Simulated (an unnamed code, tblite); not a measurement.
Series SiHMe2X: gap (eV) at several levels, gas phase, relaxed structures; the unnamed code, xTB through tblite. Core potentials for I in the def2 sets, no spin–orbit coupling. The structures are stationary points that may keep the symmetry of their start.

```
                      species    state            geometry  GFN1-xTB  GFN2-xTB  PBE-D4/def2-SVP  PBE-D4/def2-TZVP  PBE0-D4/def2-SVP  PBE0-D4/def2-TZVP
          SiHMe2Cl (C2H7ClSi)  singlet  r2SCAN-D4/def2-SVP      7.25      6.20             7.28              7.13              9.61               9.40
          SiHMe2Br (C2H7BrSi)  singlet  r2SCAN-D4/def2-SVP      6.62      5.95             6.48              6.40              8.72               8.59
            SiHMe2I (C2H7ISi)  singlet     PBE-D4/def2-SVP      6.29      5.58             5.20              5.17              7.22               7.16
      SiHMe2(SiH3) (C2H10Si2)  singlet     PBE-D4/def2-SVP      4.43      4.42             6.48              6.18              8.45               8.10
      SiHMe2(NMe2) (C4H13NSi)  singlet     PBE-D4/def2-SVP      5.97      5.43             5.29              4.94              7.47               7.02
        SiHMe2(nBu) (C6H16Si)  singlet     PBE-D4/def2-SVP      7.00      6.58             7.38              6.91              9.52               8.95
   SiHMe2(OSiMe3) (C5H16OSi2)  singlet  r2SCAN-D4/def2-SVP      7.36      6.25             6.85              6.49              9.12               8.64
SiHMe2(N(SiMe3)2) (C8H25NSi3)  singlet  r2SCAN-D4/def2-SVP      6.52      5.37             5.78              5.46              7.91               7.49
```

(1) Estimate the rows for SiHMe2F (C2H7FSi) (singlet, PBE-D4/def2-SVP geometry); SiHMe2(SiMe3) (C5H16Si2) (singlet, r2SCAN-D4/def2-SVP geometry); SiHMe2(NiPr2) (C8H21NSi) (singlet, r2SCAN-D4/def2-SVP geometry).

(1) 
| species | state | geometry | GFN1-xTB | GFN2-xTB | PBE-D4/def2-SVP | PBE-D4/def2-TZVP | PBE0-D4/def2-SVP | PBE0-D4/def2-TZVP |
| --- | --- | --- | --- | --- | --- | --- | --- | --- |
| SiHMe2F (C2H7FSi) | singlet | PBE-D4/def2-SVP | 7.52 | 6.78 | 7.94 | 7.56 | 10.34 | 9.86 |
| SiHMe2(SiMe3) (C5H16Si2) | singlet | r2SCAN-D4/def2-SVP | 4.74 | 4.66 | 6.11 | 5.74 | 8.06 | 7.63 |
| SiHMe2(NiPr2) (C8H21NSi) | singlet | r2SCAN-D4/def2-SVP | 6.35 | 5.43 | 5.06 | 4.72 | 7.24 | 6.79 |

Over the 11 species that have every level, the mean is 6.37 at GFN1-xTB, 5.70 at GFN2-xTB, 6.35 at PBE-D4/def2-SVP, 6.06 at PBE-D4/def2-TZVP, 8.51 at PBE0-D4/def2-SVP, 8.15 at PBE0-D4/def2-TZVP. Orbital gaps grow with the share of exact exchange and aren't one observable across functionals.

Run times: 169 timed runs behind this (inputs of 11 to 37 atoms), on 1 to 4 threads of various AMD EPYC, Arm Neoverse and Intel Xeon processors, plus one NVIDIA H100 GPU for 26 of the runs. Among them: r2SCAN-D4/def2-SVP relaxation in the unnamed code (6 runs), 7 to 66 s each on 2 to 4 threads, plus one NVIDIA H100 GPU for 2 of the runs. Each time covers all that its run computed. The hosts and some GPUs were shared with other jobs. The unnamed code was a development build.
